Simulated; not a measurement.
Basis sets compared for C9H24Si9, a nanocrystal cut from wurtzite SiC (hydrogen-capped). Total charge 0; singlet. Geometry PBE-D4/def2-SVP. The program on 2 threads of AMD EPYC 7R13 on a shared host and a share (18 GiB) of an NVIDIA H100 80GB HBM3; times are rough, and most runs start from earlier orbitals.

```
atom   x (Å)   y (Å)   z (Å)
 Si1   3.098   0.621   1.980
  C2   2.354   2.342   1.645
  C3   1.969  -0.680   1.180
 Si4   0.224  -0.591   1.928
 Si5   0.755   2.206   0.635
  C6  -0.508   1.142   1.571
  C7  -0.905  -1.901   1.139
 Si8  -2.643  -1.819   1.900
 Si9  -2.128   0.981   0.594
 C10  -3.359  -0.087   1.562
Si11   1.864  -0.398  -0.697
 C12   1.108   1.333  -1.014
 C13   0.746  -1.706  -1.504
Si14  -0.990  -1.610  -0.737
Si15  -0.470   1.177  -2.058
 C16  -1.703   0.139  -1.054
Si17   0.655  -1.431  -3.381
 C18  -0.074   0.301  -3.692
 H19   3.197   0.367   3.464
 H20   4.485   0.522   1.396
 H21   2.136   2.859   2.604
 H22   3.082   2.974   1.094
 H23   2.386  -1.695   1.365
 H24   0.297  -0.812   3.420
 H25   0.183   3.580   0.379
 H26  -0.733   1.641   2.540
 H27  -0.467  -2.908   1.324
 H28  -2.563  -2.078   3.384
 H29  -3.519  -2.883   1.288
 H30  -2.714   2.349   0.338
 H31  -3.607   0.419   2.519
 H32  -4.304  -0.169   0.984
 H33   3.246  -0.465  -1.301
 H34   1.843   1.945  -1.582
 H35   1.172  -2.715  -1.298
 H36  -1.887  -2.645  -1.374
 H37  -1.048   2.545  -2.329
 H38  -2.640   0.040  -1.647
 H39   2.034  -1.541  -3.981
 H40  -0.214  -2.492  -4.010
 H41   0.642   0.920  -4.274
 H42  -1.001   0.223  -4.300
```

Single mean-field runs in def2-SVP, def2-TZVP are fitted with def2-universal-jkfit.

Binding counts from free atoms (Si triplet, C triplet, H doublet) in the same basis, without a counterpoise term.

```
           level  functions  energy (Eh)  HOMO (eV)  LUMO (eV)  binding per atom (eV)  wall time
       HF/STO-3G        150   -2921.4980      -7.47      11.65                   4.09       11 s
        HF/6-31G        246   -2954.7344      -9.82       3.79                   2.73       11 s
 PBE-D4/def2-SVP        408   -2960.2466      -6.18      -0.61                   4.15       10 s
PBE0-D4/def2-SVP        408   -2960.5916      -7.35       0.18                   4.13       11 s
```

Problem. Estimate the rows for PBE-D4/def2-TZVP, PBE0-D4/def2-TZVP.

Solution. 
```json
{"level": "PBE-D4/def2-TZVP", "functions": "756", "energy (Eh)": "-2961.5429", "HOMO (eV)": "-6.24", "LUMO (eV)": "-0.92", "binding per atom (eV)": "4.14", "wall time": "16 s"}
{"level": "PBE0-D4/def2-TZVP", "functions": "756", "energy (Eh)": "-2961.8713", "HOMO (eV)": "-7.36", "LUMO (eV)": "-0.12", "binding per atom (eV)": "4.12", "wall time": "14 s"}
```
